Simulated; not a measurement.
`OC[CH2][InH2]` and `OCC[AsH2]` differ in one atom or group.

PBE0-D4/def2-TZVP geometries, multiplicity 1. Each molecule was computed in one conformer, which needn't be the lowest.

Elements past krypton have def2 core potentials. Scalar relativity is left out up to krypton.

```csv
property,`OC[CH2][InH2]`
LUMO energy (ωB97M-V/def2-TZVPP) / eV,0.48
zero-point energy (PBE0-D4/def2-TZVP) / kJ/mol,214.4
size of the dipole moment (B3LYP/def2-TZVPP) / D,2.47
"ideal-gas entropy at 298 K and 1 bar (rigid rotor, harmonic PBE0-D4/def2-TZVP) / J/(mol·K)",339
LUMO energy (PBE0/def2-TZVPP) / eV,-0.83
size of the dipole moment (ωB97M-V/def2-TZVPP) / D,2.41
```

(1) What does the change do to each property? (Estimate.)

## Answers

(1) Computed: 
```csv
property,`OCC[AsH2]`,shift
LUMO energy (ωB97M-V/def2-TZVPP) / eV,2.23,1.75
zero-point energy (PBE0-D4/def2-TZVP) / kJ/mol,226.9,12.5
size of the dipole moment (B3LYP/def2-TZVPP) / D,2.21,-0.26
"ideal-gas entropy at 298 K and 1 bar (rigid rotor, harmonic PBE0-D4/def2-TZVP) / J/(mol·K)",331,-8
LUMO energy (PBE0/def2-TZVPP) / eV,0.65,1.48
size of the dipole moment (ωB97M-V/def2-TZVPP) / D,2.21,-0.20
```

With PBE0 the HOMO falls by 0.08 eV and the LUMO rises by 1.48 eV, so the gap widens by about 1.56 eV. PBE moves the HOMO by -0.08 eV and ωB97M-V by -0.08 eV. Dipoles are sizes alone; their direction can turn.

B3LYP here is the variant with VWN-RPA as its local correlation; programs differ in this.

Positive LUMOs are unbound, so they and the gaps depend on the basis.

Wall times of runs on species here (11 atoms): PBE0-D4/def2-TZVPP single point (2 runs), 2.7 to 3.9 s each; B97M-V/def2-TZVPP single point (2 runs), 9.5 to 13 s each; wB97M-V/def2-TZVPP single point (2 runs), 11 to 14 s each; PBE0-D4/def2-TZVP relaxation (2 runs), 39 to 40 s each; PBE0-D4/def2-TZVP vibrational analysis (2 runs), 2.3 to 3 min each. They ran on 4 threads of Arm Neoverse V2 (where recorded). Some hosts were shared, and the program was a development build.
